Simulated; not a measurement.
Reaction (substitution at a C–In bond): `C=[C]([SiH3])[InH][Cl]` + `[NH2][AlH2]` → `C=C([SiH3])[NH][AlH2]` + `[Cl][InH2]`

Computed with an electronic-structure code on PBE0-D4/def2-TZVP structures; ΔE is electronic, products minus reactants. CCSD(T)/CBS is the MP2 limit (def2-TZVPP, def2-QZVPP) plus CCSD(T) − MP2 in def2-TZVPP, frozen cores. This one scheme is used for every species. DFT in def2-TZVPP. B3LYP here is the variant with VWN-RPA as its local correlation; programs differ in this. def2 core potentials past Kr. For In outer-core shells are correlated without core-valence functions, which leaves a few kJ/mol of doubt a bond. Each species was taken in one conformer, which may not be the lowest.

CCSD(T)/CBS gives +53.8 kJ/mol.

Q: Another level gave +32.7 kJ/mol. Which?
A. CCSD(T)/def2-TZVPP
B. MP2/def2-TZVPP
C. B3LYP/def2-TZVPP
D. PBE0-D4/def2-TZVPP

A: D. PBE0-D4 32.7, B3LYP 37.4, CCSD(T)/def2-TZVPP 49.2, MP2/def2-TZVPP 56.3 kJ/mol.

Largest T1 diagnostic among the species: 0.014.

In def2-TZVPP, CCSD(T) changes the Hartree–Fock value by +7.6 kJ/mol (the triples alone add +0.6 kJ/mol) and MP2 changes it by +14.7 kJ/mol.

CCSD(T)/CBS has its own doubt, a few kJ/mol and more with outer-core shells, so smaller differences from it don't rank the levels.

Wall-clock times of runs on species here (4 to 13 atoms): PBE0-D4/def2-TZVPP single point (4 runs), 0.8 to 3.2 s each; CCSD(T)/def2-TZVPP single point (4 runs), 2 s to 2.5 min each. They ran on 2 to 4 threads of various AMD EPYC and Arm Neoverse processors (where recorded). Some hosts were shared, and the program was a development build.
